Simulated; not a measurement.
Polarisabilities and homonuclear dispersion coefficients (atomic units). Code: a radial shooting solver on a logarithmic mesh with Libxc functionals. Model: scalar-relativistic Kohn-Sham, LDA (Slater exchange, Perdew-Wang correlation), spin-polarised, spherical densities, finite nucleus; open shells are filled with parallel spins first (spin-orbit coupling, left out, can overturn this in heavy ions); Fermi nuclear charge, rms radius of each element as measured or else 0.836 A^(1/3) + 0.57 fm. Response by self-consistent Sternheimer equations with the Hartree and adiabatic LDA kernel, the relativistic mass of each level held fixed and spin-orbit coupling left out. For heavy and open-shell atoms this level of theory can miss by tens of per cent. "Uncoupled" leaves out the induced potential. Quadrupole and octupole values are given only where no p, d or f shell is open.

Cd3+: configuration [Kr] 4d9; alpha1 (bohr^3) 3.840; alpha1, uncoupled 5.754; C6 17.27
Cl3+: configuration [Ne] 3s2 3p2; alpha1 (bohr^3) 4.300; alpha1, uncoupled 7.201; C6 11.59
Kr: configuration [Kr]; alpha1 (bohr^3) 18.08; alpha1, uncoupled 27.79; alpha2 (bohr^5) 111.0; alpha3 (bohr^7) 1514; C6 140.9; C8 4547; recommended alpha1 16.78 +/- 0.02
Cf2+: configuration [Rn] 5f10; alpha1 (bohr^3) 11.34; alpha1, uncoupled 28.66; C6 80.73
Eu: configuration [Xe] 4f7 6s2; alpha1 (bohr^3) 168.0; alpha1, uncoupled 316.3; C6 2613; recommended alpha1 184 +/- 20
Te+: configuration [Kr] 4d10 5s2 5p3; alpha1 (bohr^3) 22.23; alpha1, uncoupled 36.08; C6 188.3

Recommended values: Schwerdtfeger and Nagle, table of static dipole polarisabilities (2023 update), measured or computed.

Run times: 6 timed runs behind this needed 0.4 to 2 s of wall time each (median 1.1 s), on one thread (processor not recorded).
